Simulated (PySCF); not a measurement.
B(H)3(CO) cation (CH₃BO), SMILES B.[O+]#[C-] (of its parts, which are bonded in the computed structure), charge +1, multiplicity 2.

Coordinates come from a ωB97X-D3(BJ)/def2-TZVP optimisation. The geometry has at least one imaginary mode, so it is a saddle point at that level. The spin state was assumed, not searched. The isomer is the one that the SMILES or the coordinates give; other isomers of the formula were not compared.

Level of theory: TDA-PBE/def2-SVPD run with PySCF.

Vertical excitations. The molecule is in vacuum.

```tsv
state	energy (eV)	λ (nm)	f	main pairs
root 1	3.26	381	0.013	β HOMO→LUMO 96 %
root 2	4.98	249	0.034	α HOMO→LUMO 62 %, β HOMO−1→LUMO 31 %
root 3	5.18	239	0.004	α HOMO→LUMO+1 97 %
root 4	5.59	222	0.032	α HOMO→LUMO 26 %, β HOMO−1→LUMO 64 %
root 5	6.25	198	0.000	β HOMO−3→LUMO 97 %
root 6	6.26	198	0.016	β HOMO−2→LUMO 86 %
root 7	6.65	186	0.000	α HOMO−1→LUMO 46 %, β HOMO→LUMO+2 52 %
root 8	6.69	185	0.009	α HOMO−1→LUMO+1 44 %, β HOMO→LUMO+1 51 %
root 9	7.21	172	0.007	β HOMO−4→LUMO 92 %
root 10	7.27	170	0.030	α HOMO−1→LUMO 49 %, β HOMO→LUMO+2 45 %
```
Unrestricted roots are not spin-pure.
